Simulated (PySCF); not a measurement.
The aim was a calculation of C$_{5}$H$_{11}$Si, doublet, at a GFN2-xTB geometry with CCSD/STO-3G (PySCF).

The PySCF input:
```python
from pyscf import gto, scf, cc

mol = gto.M(
    atom='''
C    -0.48130263   -0.54229435    1.93985837
Si   -0.30974049   -0.19760081    0.13171235
C    -0.91856830   -1.68566693   -0.89593603
C    -1.26363719    1.38508787   -0.33835726
C     1.53721877    0.04003556   -0.27693796
C     2.11951587    1.19718816   -0.53965245
H    -0.55708985    0.23937689    2.67522094
H    -0.44268157   -1.53660897    2.34889630
H    -0.38333621   -2.58934057   -0.62188198
H    -0.76942544   -1.52536564   -1.95967196
H    -1.97612059   -1.86945095   -0.73474173
H    -2.33395811    1.24964921   -0.21838484
H    -0.96670646    2.21750029    0.29142353
H    -1.07994180    1.66755967   -1.37055090
H     2.14647980   -0.85595015   -0.27363070
H     3.17300341    1.28065482   -0.76451311
H     1.56678460    2.12228493   -0.54998627
''',
    basis='sto-3g',
    verbose=4,
)

mf = scf.UHF(mol)
mf.kernel()

mycc = cc.CCSD(mf)
mycc.kernel()
print('E(CCSD) = %.10f' % mycc.e_tot)
```

The log (banner, timings and long lists left out):

```
Traceback (most recent call last):
  File "input.py", line 3, in <module>
  File "site-packages/pyscf/gto/mole.py", line 119, in M
  File "site-packages/pyscf/gto/mole.py", line 2604, in build
  File "site-packages/pyscf/gto/mole.py", line 2392, in nelec
RuntimeError: Electron number 55 and spin 0 are not consistent
Note mol.spin = 2S = Nalpha - Nbeta, not 2S+1
```

What went wrong, and how is it mended?

spin was left out for an open shell. The program stops before any SCF cycle: `RuntimeError: Electron number 55 and spin 0 are not consistent`. Mend: spin=1.
```diff
     basis='sto-3g',
+    spin=1,
 )
```
The mended run converges to -479.39501 Eh.
